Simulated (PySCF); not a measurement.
PySCF input for NTi, SMILES [Ti]#[N] (connectivity only; charge and spin as stated), neutral, multiplicity 2, r2SCAN/def2-TZVPD. The structure is a stationary point at B3LYP-D3(BJ)/def2-TZVPD. The multiplicity is an assumed one; other spin states were not compared.

```python
import numpy as np
from pyscf import gto, scf, dft, lo
from pyscf.data import radii
from pyscf.prop.polarizability import uks as pol

mol = gto.M(
    atom='''
    Ti    0.00000000    0.00000000   -0.37574798
    N     0.00000000    0.00000000    1.18092222
    ''',
    basis='def2-TZVPD',
    charge=0,
    spin=1,
    max_memory=1600,
    verbose=4,
)
mf = dft.UKS(mol, xc='r2scan').density_fit(auxbasis='def2-universal-jkfit')
mf.grids.level = 4
mf.conv_tol = 1e-10
mf.max_cycle = 100
mf.kernel()
fine, coarse = mf.grids, dft.Grids(mol).set(level=1).build(with_non0tab=True)
for _ in range(3):  # follow internal instabilities
    mf.grids = coarse
    mo, _, stable, _ = mf.stability(return_status=True, nroots=4)
    mf.grids = fine
    if stable:
        break
    mf.kernel(mf.make_rdm1(mo, mf.mo_occ))
mf.analyze()

# [left out here: the lines that compute and print the populations, bond orders and multipoles]
```

Program output:

```
[...]
MO #23  energy= 0.0526452320383575 | 0.040647687378024  occ= 0 | 0
MO #24  energy= 0.0798359862864444 | 0.077347767465851  occ= 0 | 0
MO #25  energy= 0.105596766399833  | 0.105195661700558  occ= 0 | 0
MO #26  energy= 0.105946179056979  | 0.105995879727173  occ= 0 | 0
MO #27  energy= 0.108259804673601  | 0.112292881206491  occ= 0 | 0
MO #28  energy= 0.109681939791544  | 0.114460845667332  occ= 0 | 0
MO #29  energy= 0.132710959107322  | 0.128236628878404  occ= 0 | 0
MO #30  energy= 0.145535963466661  | 0.139990523077638  occ= 0 | 0
MO #31  energy= 0.149295783196441  | 0.145859027323846  occ= 0 | 0
MO #32  energy= 0.204387241951935  | 0.195787606704442  occ= 0 | 0
MO #33  energy= 0.323996497119978  | 0.322534650504721  occ= 0 | 0
MO #34  energy= 0.382178887012159  | 0.386222456527475  occ= 0 | 0
MO #35  energy= 0.38283827631489   | 0.386603486352387  occ= 0 | 0
MO #36  energy= 0.421872682683785  | 0.421994724736774  occ= 0 | 0
MO #37  energy= 0.422811772318708  | 0.422747819866678  occ= 0 | 0
MO #38  energy= 0.458875385380953  | 0.46617502085881   occ= 0 | 0
MO #39  energy= 0.519415075906277  | 0.531927857649327  occ= 0 | 0
MO #40  energy= 0.522210738334393  | 0.535566799537033  occ= 0 | 0
MO #41  energy= 0.550084005814264  | 0.548825968358367  occ= 0 | 0
MO #42  energy= 0.553161327704492  | 0.554149664647354  occ= 0 | 0
MO #43  energy= 0.640232223690024  | 0.640100313274104  occ= 0 | 0
MO #44  energy= 0.667672719064827  | 0.671963251013668  occ= 0 | 0
MO #45  energy= 0.66996882400607   | 0.672468607487428  occ= 0 | 0
MO #46  energy= 0.697118460749922  | 0.696105951071899  occ= 0 | 0
MO #47  energy= 0.730181721921795  | 0.730218728493305  occ= 0 | 0
MO #48  energy= 1.13824238834917   | 1.14725002850499   occ= 0 | 0
MO #49  energy= 1.13835471601288   | 1.16075799448356   occ= 0 | 0
MO #50  energy= 1.29408581423075   | 1.30040915045478   occ= 0 | 0
MO #51  energy= 1.29539461034224   | 1.30049002257067   occ= 0 | 0
MO #52  energy= 1.32201971092088   | 1.33077106366746   occ= 0 | 0
MO #53  energy= 1.3363034751377    | 1.34068816132404   occ= 0 | 0
MO #54  energy= 1.33682195390925   | 1.35149155407684   occ= 0 | 0
MO #55  energy= 1.43708720971324   | 1.44120773711012   occ= 0 | 0
MO #56  energy= 1.5055836922235    | 1.54618236311443   occ= 0 | 0
MO #57  energy= 1.50804883481073   | 1.54628459741652   occ= 0 | 0
MO #58  energy= 1.65404772112668   | 1.67733910205996   occ= 0 | 0
MO #59  energy= 1.66102318429541   | 1.67964187041687   occ= 0 | 0
MO #60  energy= 1.92244022275959   | 1.93420785039044   occ= 0 | 0
MO #61  energy= 1.93927254586338   | 1.95088082968472   occ= 0 | 0
MO #62  energy= 1.95222587891917   | 1.95892966751226   occ= 0 | 0
MO #63  energy= 2.03364688783023   | 2.05640924118385   occ= 0 | 0
MO #64  energy= 2.04802848691551   | 2.06030977338845   occ= 0 | 0
MO #65  energy= 2.13326918402303   | 2.13603696831738   occ= 0 | 0
MO #66  energy= 2.14039241840776   | 2.14015995757434   occ= 0 | 0
MO #67  energy= 2.19286289227939   | 2.20460757235919   occ= 0 | 0
MO #68  energy= 2.39992228472049   | 2.39560871978454   occ= 0 | 0
MO #69  energy= 2.51083158451855   | 2.51205973958532   occ= 0 | 0
MO #70  energy= 2.55448564701174   | 2.55910342806166   occ= 0 | 0
MO #71  energy= 2.55879856258573   | 2.5672996005627    occ= 0 | 0
MO #72  energy= 3.48418827793006   | 3.4839924211136    occ= 0 | 0
MO #73  energy= 4.04206696042623   | 4.03103034262951   occ= 0 | 0
MO #74  energy= 4.04206786414868   | 4.0310313264288    occ= 0 | 0
MO #75  energy= 4.14329095343959   | 4.13462335575034   occ= 0 | 0
MO #76  energy= 4.14354131362291   | 4.13491759656517   occ= 0 | 0
MO #77  energy= 4.5061502272425    | 4.49734493501867   occ= 0 | 0
MO #78  energy= 4.50845945076989   | 4.50118262211209   occ= 0 | 0
MO #79  energy= 4.79072695437569   | 4.78092065789037   occ= 0 | 0
MO #80  energy= 4.79087898184703   | 4.78097625728752   occ= 0 | 0
MO #81  energy= 5.04169566680606   | 5.03298305813271   occ= 0 | 0
MO #82  energy= 5.04389552785805   | 5.03659447270685   occ= 0 | 0
MO #83  energy= 5.10927718202917   | 5.10013448135775   occ= 0 | 0
MO #84  energy= 5.62138236068932   | 5.61868574372174   occ= 0 | 0
MO #85  energy= 31.8791760081486   | 31.879307927888    occ= 0 | 0

To work with the spin densities directly, `use mulliken_meta_spin()` only printing them here.

 ** Mulliken spin pop alpha/beta on meta-lowdin orthogonal AOs **
 ** Mulliken Spin Density (per AO)  **
spin_pop of  0 Ti 1s        0.00000
spin_pop of  0 Ti 2s        0.00000
spin_pop of  0 Ti 3s        0.00005
spin_pop of  0 Ti 4s        0.61726
spin_pop of  0 Ti 5s       -0.00037
spin_pop of  0 Ti 6s       -0.00002
spin_pop of  0 Ti 2px      -0.00000
spin_pop of  0 Ti 2py      -0.00000
spin_pop of  0 Ti 2pz      -0.00000
spin_pop of  0 Ti 3px      -0.00005
spin_pop of  0 Ti 3py      -0.00005
spin_pop of  0 Ti 3pz      -0.00001
spin_pop of  0 Ti 4px      -0.00022
spin_pop of  0 Ti 4py      -0.00023
spin_pop of  0 Ti 4pz       0.02693
spin_pop of  0 Ti 5px      -0.00000
spin_pop of  0 Ti 5py      -0.00000
spin_pop of  0 Ti 5pz       0.00262
spin_pop of  0 Ti 6px      -0.00003
spin_pop of  0 Ti 6py      -0.00003
spin_pop of  0 Ti 6pz       0.00339
spin_pop of  0 Ti 3dxy      0.26083
spin_pop of  0 Ti 3dyz      0.04680
spin_pop of  0 Ti 3dz^2     0.09418
spin_pop of  0 Ti 3dxz      0.04674
spin_pop of  0 Ti 3dx2-y2    0.00004
spin_pop of  0 Ti 4dxy      0.00267
spin_pop of  0 Ti 4dyz      0.00019
spin_pop of  0 Ti 4dz^2     0.00043
spin_pop of  0 Ti 4dxz      0.00020
spin_pop of  0 Ti 4dx2-y2    0.00000
spin_pop of  0 Ti 5dxy      0.00047
spin_pop of  0 Ti 5dyz      0.00002
spin_pop of  0 Ti 5dz^2    -0.00022
spin_pop of  0 Ti 5dxz      0.00002
spin_pop of  0 Ti 5dx2-y2    0.00000
spin_pop of  0 Ti 6dxy      0.00000
spin_pop of  0 Ti 6dyz     -0.00000
spin_pop of  0 Ti 6dz^2     0.00014
spin_pop of  0 Ti 6dxz     -0.00000
spin_pop of  0 Ti 6dx2-y2    0.00000
spin_pop of  0 Ti 4f-3     -0.00000
spin_pop of  0 Ti 4f-2      0.00002
spin_pop of  0 Ti 4f-1     -0.00008
spin_pop of  0 Ti 4f+0      0.00087
spin_pop of  0 Ti 4f+1     -0.00008
spin_pop of  0 Ti 4f+2      0.00000
spin_pop of  0 Ti 4f+3     -0.00000
spin_pop of  1 N 1s        0.00000
spin_pop of  1 N 2s        0.02048
spin_pop of  1 N 3s        0.01830
spin_pop of  1 N 4s        0.00131
spin_pop of  1 N 5s        0.00001
spin_pop of  1 N 6s        0.00004
spin_pop of  1 N 2px      -0.04599
spin_pop of  1 N 2py      -0.04603
spin_pop of  1 N 2pz      -0.05225
spin_pop of  1 N 3px      -0.00059
spin_pop of  1 N 3py      -0.00059
spin_pop of  1 N 3pz      -0.00021
spin_pop of  1 N 4px       0.00001
spin_pop of  1 N 4py       0.00001
spin_pop of  1 N 4pz       0.00080
spin_pop of  1 N 3dxy      0.00003
spin_pop of  1 N 3dyz     -0.00003
spin_pop of  1 N 3dz^2    -0.00002
spin_pop of  1 N 3dxz     -0.00003
spin_pop of  1 N 3dx2-y2    0.00000
spin_pop of  1 N 4dxy      0.00001
spin_pop of  1 N 4dyz      0.00002
spin_pop of  1 N 4dz^2     0.00074
spin_pop of  1 N 4dxz      0.00002
spin_pop of  1 N 4dx2-y2    0.00000
spin_pop of  1 N 5dxy      0.00004
spin_pop of  1 N 5dyz      0.00003
spin_pop of  1 N 5dz^2     0.00143
spin_pop of  1 N 5dxz      0.00003
spin_pop of  1 N 5dx2-y2    0.00000
spin_pop of  1 N 4f-3      0.00000
spin_pop of  1 N 4f-2      0.00000
spin_pop of  1 N 4f-1     -0.00000
spin_pop of  1 N 4f+0     -0.00000
spin_pop of  1 N 4f+1     -0.00000
spin_pop of  1 N 4f+2      0.00000
spin_pop of  1 N 4f+3      0.00000
 ** Mulliken Spin Density (per atom)  **
spin density of  0 Ti =      1.10244
spin density of  1 N =     -0.10244
 ** Mulliken pop alpha/beta on meta-lowdin orthogonal AOs **
 ** Mulliken pop       alpha | beta **
pop of  0 Ti 1s        1.00000 | 1.00000
pop of  0 Ti 2s        0.99994 | 0.99994
pop of  0 Ti 3s        0.99949 | 0.99945
pop of  0 Ti 4s        0.67371 | 0.05645
pop of  0 Ti 5s        0.00071 | 0.00108
pop of  0 Ti 6s        0.00030 | 0.00032
pop of  0 Ti 2px       0.99998 | 0.99999
pop of  0 Ti 2py       0.99998 | 0.99999
pop of  0 Ti 2pz       0.99998 | 0.99998
pop of  0 Ti 3px       0.99985 | 0.99990
pop of  0 Ti 3py       0.99985 | 0.99990
pop of  0 Ti 3pz       0.99811 | 0.99812
pop of  0 Ti 4px       0.00545 | 0.00567
pop of  0 Ti 4py       0.00544 | 0.00567
pop of  0 Ti 4pz       0.03308 | 0.00615
pop of  0 Ti 5px       0.00003 | 0.00003
pop of  0 Ti 5py       0.00002 | 0.00003
pop of  0 Ti 5pz       0.00307 | 0.00045
pop of  0 Ti 6px       0.00006 | 0.00009
pop of  0 Ti 6py       0.00006 | 0.00009
pop of  0 Ti 6pz       0.00410 | 0.00071
pop of  0 Ti 3dxy      0.26254 | 0.00171
pop of  0 Ti 3dyz      0.39164 | 0.34484
pop of  0 Ti 3dz^2     0.53113 | 0.43694
pop of  0 Ti 3dxz      0.39151 | 0.34477
pop of  0 Ti 3dx2-y2    0.00004 | 0.00000
pop of  0 Ti 4dxy      0.00267 | 0.00000
pop of  0 Ti 4dyz      0.00033 | 0.00014
pop of  0 Ti 4dz^2     0.00140 | 0.00097
pop of  0 Ti 4dxz      0.00033 | 0.00013
pop of  0 Ti 4dx2-y2    0.00000 | 0.00000
pop of  0 Ti 5dxy      0.00048 | 0.00000
pop of  0 Ti 5dyz      0.00004 | 0.00002
pop of  0 Ti 5dz^2     0.00015 | 0.00036
pop of  0 Ti 5dxz      0.00004 | 0.00002
pop of  0 Ti 5dx2-y2    0.00000 | 0.00000
pop of  0 Ti 6dxy      0.00000 | 0.00000
pop of  0 Ti 6dyz      0.00001 | 0.00001
pop of  0 Ti 6dz^2     0.00060 | 0.00046
pop of  0 Ti 6dxz      0.00001 | 0.00001
pop of  0 Ti 6dx2-y2    0.00000 | 0.00000
pop of  0 Ti 4f-3      0.00001 | 0.00001
pop of  0 Ti 4f-2      0.00003 | 0.00000
pop of  0 Ti 4f-1      0.00040 | 0.00048
pop of  0 Ti 4f+0      0.00179 | 0.00092
pop of  0 Ti 4f+1      0.00040 | 0.00048
pop of  0 Ti 4f+2      0.00000 | 0.00000
pop of  0 Ti 4f+3      0.00001 | 0.00001
pop of  1 N 1s        0.99997 | 0.99996
pop of  1 N 2s        0.91587 | 0.89539
pop of  1 N 3s        0.02800 | 0.00970
pop of  1 N 4s        0.00143 | 0.00012
pop of  1 N 5s        0.00009 | 0.00008
pop of  1 N 6s        0.00009 | 0.00005
pop of  1 N 2px       0.59717 | 0.64316
pop of  1 N 2py       0.59705 | 0.64308
pop of  1 N 2pz       0.53445 | 0.58670
pop of  1 N 3px       0.00288 | 0.00347
pop of  1 N 3py       0.00288 | 0.00347
pop of  1 N 3pz       0.00122 | 0.00143
pop of  1 N 4px       0.00034 | 0.00033
pop of  1 N 4py       0.00034 | 0.00033
pop of  1 N 4pz       0.00192 | 0.00112
pop of  1 N 3dxy      0.00003 | 0.00000
pop of  1 N 3dyz      0.00161 | 0.00164
pop of  1 N 3dz^2     0.00101 | 0.00103
pop of  1 N 3dxz      0.00161 | 0.00164
pop of  1 N 3dx2-y2    0.00000 | 0.00000
pop of  1 N 4dxy      0.00001 | 0.00000
pop of  1 N 4dyz      0.00019 | 0.00018
pop of  1 N 4dz^2     0.00090 | 0.00015
pop of  1 N 4dxz      0.00019 | 0.00018
pop of  1 N 4dx2-y2    0.00000 | 0.00000
pop of  1 N 5dxy      0.00004 | 0.00000
pop of  1 N 5dyz      0.00012 | 0.00009
pop of  1 N 5dz^2     0.00161 | 0.00018
pop of  1 N 5dxz      0.00012 | 0.00009
pop of  1 N 5dx2-y2    0.00000 | 0.00000
pop of  1 N 4f-3      0.00000 | 0.00000
pop of  1 N 4f-2      0.00000 | 0.00000
pop of  1 N 4f-1      0.00003 | 0.00003
pop of  1 N 4f+0      0.00006 | 0.00006
pop of  1 N 4f+1      0.00003 | 0.00003
pop of  1 N 4f+2      0.00000 | 0.00000
pop of  1 N 4f+3      0.00000 | 0.00000
In total            15.00000 | 14.00000
 [note: PySCF takes these on meta-Lowdin orbitals]
 ** Mulliken atomic charges   ( Nelec_alpha | Nelec_beta ) **
charge of  0Ti =      0.48492  (    11.30876     10.20632 )
charge of  1N =     -0.48492  (     3.69124      3.79368 )
Dipole moment(X, Y, Z, Debye): -0.00001, -0.00001, -4.11554
Mulliken charges [ 0.6016 -0.6016] spin [ 1.1942 -0.1942]
lowdin charges [ 0.4684 -0.4684] spin [ 1.0555 -0.0555]
meta_lowdin charges [ 0.4849 -0.4849] spin [ 1.1024 -0.1024]
bond order Ti1-N2: Mayer 2.731, Wiberg (Lowdin) 4.168
dipole / D [-0.     -0.     -4.1155] traceless quadrupole (Buckingham) / D A [[ 3.1527 -3.1903  0.    ]
 [-3.1903  3.236   0.    ]
 [ 0.      0.     -6.3887]]
ESP charges [ 0.59 -0.59]
Isotropic polarizability 89.0008510246
Polarizability anisotropy 18.3360305943
```

The calculation finished and met its thresholds.

Cost: very roughly 90 core-seconds.
